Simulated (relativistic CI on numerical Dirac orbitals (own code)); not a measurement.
## Radial parameters of Es²⁶⁺

These numbers are calculated, not measured: Dirac-Coulomb-Breit CI, KLI orbitals optimised for each configuration, model QED (radiative potential, 1s self-energy scaled to tabulated hydrogen-like ionisation energies), unscaled Slater integrals (own radial code, finite nucleus).

Slater integrals F^k, G^k are unscaled and averaged over j, outside the closed core [Kr] 4d10 4f14; ζ comes from projecting the Hamiltonian with its Breit term on Σ l·s of the shell.

- 5s2 5p6 5d5: F^2(5d,5d) = 155380, F^4(5d,5d) = 107520, ζ(5d) = 55545 cm⁻¹; <r>(5d) = 0.672, <r^2>(5d) = 0.5074 (bohr units).
- 5s2 5p6 5d4 5f: F^2(5d,5d) = 155420, F^4(5d,5d) = 107540, ζ(5d) = 55748, F^2(5d,5f) = 145170, F^4(5d,5f) = 99192, G^1(5d,5f) = 179870, G^3(5d,5f) = 115480, G^5(5d,5f) = 84430, ζ(5f) = 8830.5 cm⁻¹; <r>(5d) = 0.6717, <r^2>(5d) = 0.5069, <r>(5f) = 0.7356, <r^2>(5f) = 0.613 (bohr units).
- 5s2 5p5 5d6: ζ(5p) = 551560, F^2(5d,5d) = 155470, F^4(5d,5d) = 107580, F^2(5p,5d) = 160760, G^1(5p,5d) = 198880, G^3(5p,5d) = 127150, ζ(5d) = 55789 cm⁻¹; <r>(5p) = 0.6108, <r^2>(5p) = 0.4179, <r>(5d) = 0.6715, <r^2>(5d) = 0.5067 (bohr units).

Give the Racah parameters of the d shell in 5s2 5p6 5d5.

B = F²/49 − 5F⁴/441 = 1952 cm⁻¹ and C = 35F⁴/441 = 8533 cm⁻¹.

Averages of the first 10 configurations, taken without configuration mixing, which lowers the lowest level and can move excited configurations by several eV; other configurations of the list can lie among them:

| Configuration | Parity | States | Average energy above the lowest level (eV) |
| --- | --- | --- | --- |
| 5s2 5p6 5d5 | even | 252 | 36.3 |
| 5s2 5p6 5d4 5f | odd | 2940 | 197.5 |
| 5s2 5p5 5d6 | odd | 1260 | 209.4 |
| 5s2 5p6 5d4 6p | odd | 1260 | 266.7 |
| 5s2 5p6 5d3 5f 6s | odd | 3360 | 365.8 |
| 5s2 5p6 5d3 6s 6p | odd | 1440 | 435.2 |
| 5s2 5p6 5d3 6s2 | even | 120 | 373.8 |
| 5s2 5p6 5d2 5f 6s2 | odd | 630 | 537.8 |
| 5s2 5p6 5d2 6s2 6p | odd | 270 | 607.5 |
| 5p6 5d7 | even | 120 | 696.6 |

Time and hardware: the calculation behind this took 1.4 s on one thread of Arm Neoverse V2. The host was shared with other jobs.
